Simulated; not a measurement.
**Nudged elastic band run: AlFH5OSi, charge +1**

input.yaml

```yaml
crystal:
  periodic: [false, false, false]
  atoms:
    - { symbol: F, position_ang: [-1.152176, 2.439914, -1.62945] }
    - { symbol: Al, position_ang: [-0.539645, 0.851376, -1.564435] }
    - { symbol: O, position_ang: [-0.169574, 0.539504, 0.234012] }
    - { symbol: Si, position_ang: [0.528422, -1.001162, 1.073417] }
    - { symbol: H, position_ang: [-0.233576, -0.314247, -2.570575] }
    - { symbol: H, position_ang: [-0.362909, 1.289537, 0.851521] }
    - { symbol: H, position_ang: [1.891793, -0.579608, 1.521326] }
    - { symbol: H, position_ang: [0.498297, -1.953933, -0.077866] }
    - { symbol: H, position_ang: [-0.460632, -1.271381, 2.162039] }
total_charge: 1
magnetization:
  spin_polarized: true
basis:
  gaussian: { orbitals: "6-31G" }
hamiltonian:
  xc: blyp
  dispersion: d4
neb:
  order_check: false
  images: 6
  f_tol: 0.05
  max_iterations: 60
  climbing: false
  final_atoms:
    - { symbol: F, position_ang: [-1.31562286, 2.82501272, -0.91518594] }
    - { symbol: Al, position_ang: [-0.62698562, 1.32564238, -0.55036863] }
    - { symbol: O, position_ang: [-0.01936954, 0.0876673, 0.35553594] }
    - { symbol: Si, position_ang: [0.61979758, -1.21717931, 1.40383209] }
    - { symbol: H, position_ang: [-0.31345112, 0.40876289, -2.45948462] }
    - { symbol: H, position_ang: [-0.61743582, 1.06207019, -2.71552492] }
    - { symbol: H, position_ang: [1.96493794, -0.72486528, 1.84736162] }
    - { symbol: H, position_ang: [0.68520807, -2.42512234, 0.51701101] }
    - { symbol: H, position_ang: [-0.37707863, -1.34198856, 2.51681244] }
  initial_path:
    images:
      - { positions_ang: [[-1.152176, 2.439914, -1.62945], [-0.539645, 0.851376, -1.564435], [-0.169574, 0.539504, 0.234012], [0.528422, -1.001162, 1.073417], [-0.233576, -0.314247, -2.570575], [-0.362909, 1.289537, 0.851521], [1.891793, -0.579608, 1.521326], [0.498297, -1.953933, -0.077866], [-0.460632, -1.271381, 2.162039]] }
      - { positions_ang: [[-1.138963, 2.4138098, -1.54175831], [-0.5268608, 0.84858833, -1.50214188], [-0.14128542, 0.47909313, 0.25300024], [0.54946836, -1.05860726, 1.08357022], [-0.23075517, -0.26727564, -2.52647136], [-0.47528417, 1.49065766, 0.61916921], [1.89881389, -0.61506977, 1.51448923], [0.50661745, -1.99938726, -0.06288496], [-0.44175114, -1.291809, 2.16301661]] }
      - { positions_ang: [[-1.12575, 2.38770561, -1.45406663], [-0.51407661, 0.84580065, -1.43984875], [-0.11299684, 0.41868227, 0.27198848], [0.57051472, -1.11605252, 1.09372345], [-0.22793434, -0.22030427, -2.48236772], [-0.58765933, 1.69177832, 0.38681741], [1.90583477, -0.65053154, 1.50765246], [0.5149379, -2.04484151, -0.04790392], [-0.42287027, -1.31223701, 2.16399421]] }
      - { positions_ang: [[-1.11253701, 2.36160141, -1.36637494], [-0.50129241, 0.84301298, -1.37755563], [-0.08470826, 0.3582714, 0.29097672], [0.59156108, -1.17349778, 1.10387667], [-0.22511351, -0.17333291, -2.43826408], [-0.7000345, 1.89289899, 0.15446562], [1.91285566, -0.68599331, 1.5008157], [0.52325836, -2.09029577, -0.03292288], [-0.40398941, -1.33266501, 2.16497182]] }
      - { positions_ang: [[-1.13588656, 2.41661551, -1.26433722], [-0.51376964, 0.91076532, -1.232689], [-0.06325048, 0.2937233, 0.30833728], [0.60461473, -1.20435739, 1.15107882], [-0.23652424, -0.07004578, -2.42239403], [-0.73639547, 1.86040373, -0.35511237], [1.92330493, -0.70674435, 1.54739222], [0.54995994, -2.15760853, 0.05205955], [-0.39205322, -1.34275181, 2.21565374]] }
      - { positions_ang: [[-1.19579866, 2.55274792, -1.14795346], [-0.5515083, 1.04905767, -1.00524888], [-0.0486235, 0.22503797, 0.32407017], [0.60967568, -1.20863136, 1.23532991], [-0.26216653, 0.08955711, -2.43475756], [-0.69674226, 1.59429255, -1.14191655], [1.9371826, -0.71278466, 1.64738202], [0.59504265, -2.2467798, 0.20704337], [-0.38706169, -1.34249739, 2.31603998]] }
      - { positions_ang: [[-1.25571076, 2.68888032, -1.0315697], [-0.58924696, 1.18735003, -0.77780875], [-0.03399652, 0.15635264, 0.33980305], [0.61473663, -1.21290534, 1.319581], [-0.28780883, 0.24916, -2.44712109], [-0.65708904, 1.32818137, -1.92872074], [1.95106027, -0.71882497, 1.74737182], [0.64012536, -2.33595107, 0.36202719], [-0.38207016, -1.34224298, 2.41642621]] }
      - { positions_ang: [[-1.31562286, 2.82501272, -0.91518594], [-0.62698562, 1.32564238, -0.55036863], [-0.01936954, 0.0876673, 0.35553594], [0.61979758, -1.21717931, 1.40383209], [-0.31345112, 0.40876289, -2.45948462], [-0.61743582, 1.06207019, -2.71552492], [1.96493794, -0.72486528, 1.84736162], [0.68520807, -2.42512234, 0.51701101], [-0.37707863, -1.34198856, 2.51681244]] }
```

Command:

```bash
$ dft run input.yaml --threads 1 --pin off --max-ram 2048MiB --backend cpu --events-out ev --progress --plain --runs-dir out
```

Output, in part (warnings, iteration lines, the closing report on the highest movable image, with atoms numbered from 0):

```
NEB end point (image 0): max|allowed force component| = 1.123e-2 eV/Å (the criterion of neb.relax_end_points is 1.000e-2)
NEB end point (image 7): max|allowed force component| = 1.430e-2 eV/Å (the criterion of neb.relax_end_points is 1.000e-2)
NEB iter   1: max|band force component| = 1.493e2 eV/Å  barrier→ = 43.6786 eV  barrier← = 42.1913 eV  Δτ_max = 0.2000 Å  (244 SCF iters)
NEB iter   2: max|band force component| = 1.108e2 eV/Å  barrier→ = 34.4982 eV  barrier← = 33.0109 eV  Δτ_max = 0.2000 Å  (173 SCF iters)
NEB iter   3: max|band force component| = 5.078e1 eV/Å  barrier→ = 18.5526 eV  barrier← = 17.0653 eV  Δτ_max = 0.1992 Å  (180 SCF iters)
NEB iter   4: max|band force component| = 2.595e1 eV/Å  barrier→ = 11.8103 eV  barrier← = 10.3230 eV  Δτ_max = 0.1998 Å  (181 SCF iters)
NEB iter   5: max|band force component| = 1.116e1 eV/Å  barrier→ = 7.6264 eV  barrier← = 6.1391 eV  Δτ_max = 0.1971 Å  (181 SCF iters)
NEB iter   6: max|band force component| = 6.126e0 eV/Å  barrier→ = 5.3078 eV  barrier← = 3.8205 eV  Δτ_max = 0.1996 Å  (177 SCF iters)
NEB iter   7: max|band force component| = 3.509e0 eV/Å  barrier→ = 4.0825 eV  barrier← = 2.5952 eV  Δτ_max = 0.1975 Å  (184 SCF iters)
NEB iter   8: max|band force component| = 8.689e0 eV/Å  barrier→ = 3.1589 eV  barrier← = 1.6717 eV  Δτ_max = 0.1014 Å  (179 SCF iters)
NEB iter   9: max|band force component| = 2.726e0 eV/Å  barrier→ = 2.7399 eV  barrier← = 1.2526 eV  Δτ_max = 0.1963 Å  (164 SCF iters)
NEB iter  10: max|band force component| = 2.086e0 eV/Å  barrier→ = 2.2103 eV  barrier← = 0.7230 eV  Δτ_max = 0.1992 Å  (171 SCF iters)
NEB iter  11: max|band force component| = 2.472e0 eV/Å  barrier→ = 2.0800 eV  barrier← = 0.5927 eV  Δτ_max = 0.1010 Å  (168 SCF iters)
NEB iter  12: max|band force component| = 1.125e0 eV/Å  barrier→ = 1.8991 eV  barrier← = 0.4118 eV  Δτ_max = 0.1000 Å  (169 SCF iters)
NEB iter  13: max|band force component| = 6.316e-1 eV/Å  barrier→ = 1.7528 eV  barrier← = 0.2655 eV  Δτ_max = 0.2000 Å  (161 SCF iters)
NEB iter  14: max|band force component| = 7.495e-1 eV/Å  barrier→ = 1.8082 eV  barrier← = 0.3209 eV  Δτ_max = 0.0983 Å  (168 SCF iters)
NEB iter  15: max|band force component| = 2.855e-1 eV/Å  barrier→ = 1.8109 eV  barrier← = 0.3236 eV  Δτ_max = 0.2000 Å  (165 SCF iters)
NEB iter  16: max|band force component| = 4.639e-1 eV/Å  barrier→ = 1.7525 eV  barrier← = 0.2653 eV  Δτ_max = 0.1005 Å  (166 SCF iters)
NEB iter  17: max|band force component| = 3.818e-1 eV/Å  barrier→ = 1.7053 eV  barrier← = 0.2181 eV  Δτ_max = 0.1040 Å  (160 SCF iters)
NEB iter  18: max|band force component| = 3.891e-1 eV/Å  barrier→ = 1.7123 eV  barrier← = 0.2250 eV  Δτ_max = 0.0502 Å  (165 SCF iters)
NEB iter  19: max|band force component| = 3.284e-1 eV/Å  barrier→ = 1.6875 eV  barrier← = 0.2002 eV  Δτ_max = 0.0501 Å  (166 SCF iters)
NEB iter  20: max|band force component| = 2.607e-1 eV/Å  barrier→ = 1.6800 eV  barrier← = 0.1927 eV  Δτ_max = 0.1004 Å  (161 SCF iters)
NEB iter  21: max|band force component| = 4.952e-1 eV/Å  barrier→ = 1.6832 eV  barrier← = 0.1959 eV  Δτ_max = 0.0505 Å  (160 SCF iters)
NEB iter  22: max|band force component| = 4.432e-1 eV/Å  barrier→ = 1.6751 eV  barrier← = 0.1878 eV  Δτ_max = 0.0501 Å  (154 SCF iters)
NEB iter  23: max|band force component| = 1.684e-1 eV/Å  barrier→ = 1.6876 eV  barrier← = 0.2003 eV  Δτ_max = 0.0847 Å  (157 SCF iters)
NEB iter  24: max|band force component| = 2.479e-1 eV/Å  barrier→ = 1.7070 eV  barrier← = 0.2197 eV  Δτ_max = 0.0427 Å  (159 SCF iters)
NEB iter  25: max|band force component| = 1.161e-1 eV/Å  barrier→ = 1.7044 eV  barrier← = 0.2172 eV  Δτ_max = 0.0423 Å  (151 SCF iters)
NEB iter  26: max|band force component| = 3.831e-1 eV/Å  barrier→ = 1.7027 eV  barrier← = 0.2154 eV  Δτ_max = 0.0211 Å  (158 SCF iters)
NEB iter  27: max|band force component| = 8.168e-2 eV/Å  barrier→ = 1.7023 eV  barrier← = 0.2150 eV  Δτ_max = 0.0425 Å  (145 SCF iters)
NEB iter  28: max|band force component| = 5.987e-2 eV/Å  barrier→ = 1.7039 eV  barrier← = 0.2166 eV  Δτ_max = 0.0422 Å  (156 SCF iters)
NEB iter  29: max|band force component| = 1.894e-1 eV/Å  barrier→ = 1.7071 eV  barrier← = 0.2198 eV  Δτ_max = 0.0210 Å  (142 SCF iters)
NEB iter  30: max|band force component| = 5.865e-2 eV/Å  barrier→ = 1.7096 eV  barrier← = 0.2224 eV  Δτ_max = 0.0324 Å  (142 SCF iters)
NEB iter  31: max|band force component| = 1.421e-1 eV/Å  barrier→ = 1.7110 eV  barrier← = 0.2237 eV  Δτ_max = 0.0162 Å  (140 SCF iters)
NEB iter  32: max|band force component| = 5.230e-2 eV/Å  barrier→ = 1.7086 eV  barrier← = 0.2213 eV  Δτ_max = 0.0248 Å  (135 SCF iters)
NEB iter  33: max|band force component| = 4.914e-2 eV/Å  barrier→ = 1.7098 eV  barrier← = 0.2225 eV  Δτ_max = 0.0000 Å  (314 SCF iters)
Total energy: -19310.34366652 eV, -709.6420407236 hartree
Atom 0 at    -1.012900     2.525876    -1.099754 Å, force    -0.016873    -0.110035    -0.259426 eV/Å
Atom 1 at    -0.415203     0.640526    -1.076105 Å, force     0.038065    -0.297744    -0.277567 eV/Å
Atom 2 at     0.105641    -0.174946     0.275192 Å, force     0.004394     0.008984     0.015038 eV/Å
Atom 3 at     0.715510    -1.360354     1.455175 Å, force    -0.004168     0.024208     0.029532 eV/Å
Atom 4 at    -0.724076     0.653288    -2.634613 Å, force     0.097468    -0.278868     0.052676 eV/Å
Atom 5 at    -1.231488     2.619249    -2.064110 Å, force    -0.123466     0.619504     0.362465 eV/Å
Atom 6 at     2.020041    -0.806930     1.945009 Å, force     0.003991     0.006719     0.023598 eV/Å
Atom 7 at     0.881638    -2.641098     0.683261 Å, force     0.000283     0.021168     0.027720 eV/Å
Atom 8 at    -0.339162    -1.455610     2.515935 Å, force     0.000307     0.006063     0.025963 eV/Å
Dipole moment:    -0.364500     0.561764    -0.960429 e Å
```

It converged. The profile has 2 maxima (images 2, 5) with wells between them (image 3): this band takes more than one step, which may be the mechanism or a detour left from its start path. Neighbouring images differ by up to 1.2 eV, so the band resolves the path poorly. No image climbed, so the highest image needn't sit at the top of the path. The orbitals stay closed-shell, which can raise the energy where a bond breaks towards radicals; this wasn't checked here. Limits of this set-up: no polarisation functions, the dipole of an ion depends on the origin.

Final band (atoms are numbered from 1 in the order of the input):

```csv
image,path coordinate (Å),energy (kcal/mol),Al2–H5 (Å),O3–H6 (Å),H5–H6 (Å)
0,0.00,0.0,1.57,0.99,3.78
1,1.27,2.6,1.57,1.00,3.80
2,2.53,31.3,1.57,1.88,3.66
3,3.80,28.6,1.57,3.25,3.75
4,5.07,30.0,1.57,3.89,3.24
5,6.34,39.4,1.59,3.88,2.11
6,7.60,39.1,2.06,3.59,0.79
7,8.87,34.3,2.14,3.28,0.76
```

The run took 9.1 min on 1 thread of Arm Neoverse V2 (shared host), peak memory 0.13 GiB.
